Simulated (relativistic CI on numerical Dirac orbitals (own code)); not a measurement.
# Inner-shell lines of Tl⁷⁵⁺

Computed by Dirac-Coulomb-Breit CI, separate exchange-only KLI orbitals for each configuration, model QED, valence Slater integrals scaled by 0.9 (own radial code, finite nucleus).

Configuration list: 1s2 2s2 2p2, 1s 2s2 2p3, 1s 2s2 2p2 3p, 1s 2s 2p3 3p, 1s2 2s 2p3, 1s 2s 2p4. Levels of other configurations are missing.

The table holds the strongest lines. The upper levels have an inner-shell vacancy. Auger decay, open to those above the ionisation limit, is not computed, and radiative decays to configurations outside the model are missing too. Absolute energies can be off by a few tenths of a per cent, and at this charge the scaling can make term splittings too narrow, so close lines can change order. LS names give the leading component, which can be well under half, for lower levels too. Brackets number the levels in order of energy.

| E (eV) | Upper | Lower | A (s⁻¹) | gA (s⁻¹) |
| --- | --- | --- | --- | --- |
| 71476.9 | 1s 2s 2p4 5P_3 [24] | 1s2 2s 2p3 3D°_3 [9] | 1.10e+16 | 7.69e+16 |
| 71517.1 | 1s 2s 2p4 5P_3 [24] | 1s2 2s 2p3 5S°_2 [8] | 1.42e+16 | 9.91e+16 |
| 71547.2 | 1s 2s 2p4 3D_3 [33] | 1s2 2s 2p3 3P°_2 [14] | 1.72e+16 | 1.20e+17 |
| 71557.0 | 1s 2s2 2p3 3D°_3 [18] | 1s2 2s2 2p2 3P_2 [6] | 1.75e+16 | 1.22e+17 |
| 71561.1 | 1s 2s2 2p3 5S°_2 [19] | 1s2 2s2 2p2 3P_2 [6] | 1.35e+16 | 6.77e+16 |
| 71566.3 | 1s 2s2 2p3 1P°_1 [17] | 1s2 2s2 2p2 1D_2 [3] | 2.23e+16 | 6.70e+16 |
| 73732.7 | 1s 2s 2p4 1P_1 [27] | 1s2 2s 2p3 1P°_1 [5] | 3.89e+16 | 1.17e+17 |
| 73741.3 | 1s 2s2 2p3 1P°_1 [17] | 1s2 2s2 2p2 3P_0 [1] | 3.05e+16 | 9.14e+16 |
| 73749.2 | 1s 2s 2p4 3P_2 [25] | 1s2 2s 2p3 3P°_2 [4] | 3.60e+16 | 1.80e+17 |
| 73775.5 | 1s 2s 2p4 3D_3 [33] | 1s2 2s 2p3 3D°_3 [9] | 2.10e+16 | 1.47e+17 |
| 73810.2 | 1s 2s 2p4 5P_2 [32] | 1s2 2s 2p3 5S°_2 [8] | 1.80e+16 | 8.98e+16 |
| 73810.4 | 1s 2s2 2p3 3S°_1 [20] | 1s2 2s2 2p2 3P_1 [2] | 3.80e+16 | 1.14e+17 |
| 73810.9 | 1s 2s 2p4 3D_1 [37] | 1s2 2s 2p3 1D°_2 [12] | 3.57e+16 | 1.07e+17 |
| 73852.0 | 1s 2s2 2p3 3D°_2 [22] | 1s2 2s2 2p2 1D_2 [3] | 3.11e+16 | 1.56e+17 |
| 73866.2 | 1s 2s 2p4 3D_2 [35] | 1s2 2s 2p3 3D°_3 [9] | 2.57e+16 | 1.29e+17 |
| 73881.5 | 1s 2s 2p4 3P_1 [34] | 1s2 2s 2p3 5S°_2 [8] | 3.41e+16 | 1.02e+17 |
| 73887.2 | 1s 2s2 2p3 3P°_2 [30] | 1s2 2s2 2p2 3P_2 [6] | 2.34e+16 | 1.17e+17 |
| 73908.7 | 1s 2s 2p4 1D_2 [38] | 1s2 2s 2p3 1D°_2 [12] | 1.85e+16 | 9.27e+16 |
| 73914.3 | 1s 2s 2p4 3S_1 [40] | 1s2 2s 2p3 3P°_2 [14] | 3.83e+16 | 1.15e+17 |
| 73936.4 | 1s 2s2 2p3 1P°_1 [31] | 1s2 2s2 2p2 3P_2 [6] | 3.81e+16 | 1.14e+17 |

The calculation behind this needed 0.51 s on one thread (processor not recorded).
